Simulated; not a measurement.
Abridged output of a molecular run:

```
Functional definition: HF
2669 factors; integrals over basis functions are off by at most 9.4e-4 eV
mean field evaluation 1: about -11474.4027 eV, gradient 5.4e1 eV
mean field evaluation 2: about -11474.8974 eV, gradient 5.4e1 eV
mean field evaluation 4: about -11481.7715 eV, gradient 7.5e0 eV
mean field evaluation 8: about -11481.9233 eV, gradient 5.5e-1 eV
mean field evaluation 16: about -11481.9251 eV, gradient 2.5e-6 eV
mean field -11481.92508314 eV, -421.9529640770 hartree, gradient 2.5e-6 eV, S^2 0.000000; 0 other end points of the search recorded, 0 dependent functions left out; unrestricted orbitals would lower it
9 core orbitals not correlated: weight in the atoms' cores, before any rotation towards them, 1.000 or more for the frozen orbitals, at most 0.000 for the correlated occupied ones
reference -11481.92508314 eV, -421.9529640770 hartree; 26, 26 occupied and 412, 412 virtual orbitals, 2669 factors
second order -44.38371433 eV of doubles, -0.00000000 eV of singles
cycle   1  -44.66585680 eV  change   -2.8e-1 eV  update   1.5e-1
cycle   2  -45.76277188 eV  change    -1.1e0 eV  update   4.7e-2
cycle   3  -46.04088600 eV  change   -2.8e-1 eV  update   2.5e-2
cycle   4  -46.02345674 eV  change    1.7e-2 eV  update   6.6e-3
cycle   5  -46.02116398 eV  change    2.3e-3 eV  update   3.5e-3
cycle   6  -46.02309655 eV  change   -1.9e-3 eV  update   1.1e-3
cycle   7  -46.02273190 eV  change    3.6e-4 eV  update   5.3e-4
cycle   8  -46.02248735 eV  change    2.4e-4 eV  update   1.6e-4
cycle   9  -46.02255646 eV  change   -6.9e-5 eV  update   6.4e-5
cycle  10  -46.02257929 eV  change   -2.3e-5 eV  update   2.0e-5
perturbative correction -1.99126865 eV, -0.0731777733 hartree
Total energy: -11529.93893108 eV, -423.7174404440 hartree
```

Its atoms:

Cartesian coordinates in Å:
```
C 0.402 3.554 1.809
C 0.547 2.242 1.684
C -0.500 1.427 1.031
O -1.533 1.851 0.581
O -0.143 0.136 1.010
C -1.061 -0.770 0.385
C -0.874 -0.817 -1.117
C 0.537 -1.169 -1.571
C 1.011 -2.541 -1.122
H 1.158 4.166 2.285
H -0.491 4.040 1.431
H 1.423 1.717 2.047
H -0.850 -1.735 0.848
H -2.080 -0.469 0.634
H -1.584 -1.557 -1.506
H -1.172 0.149 -1.534
H 0.568 -1.114 -2.664
H 1.233 -0.405 -1.210
H 0.320 -3.325 -1.448
H 1.096 -2.606 -0.035
H 1.994 -2.773 -1.538
```

Problem. Which basis set was used?
A. def2-TZVPP
B. def2-TZVPPD
C. def2-SVP
D. def2-QZVPP

Solution. A. It gives 447 functions.

Problem. Write the keys of the input that set method, charge and spin (a neutral closed shell needs none for the last two).

Solution. 
```yaml
correlation: {method: ccsd_t}
```

Wall times of runs on this molecule (21 atoms): CCSD(T)/def2-SVP single point, 3.7 s; CCSD(T)/def2-TZVPP single point, 26 s. They ran on one NVIDIA H100 GPU, with 5 threads of AMD EPYC 7R13. The hosts and some GPUs were shared with other jobs. The program was a development build.
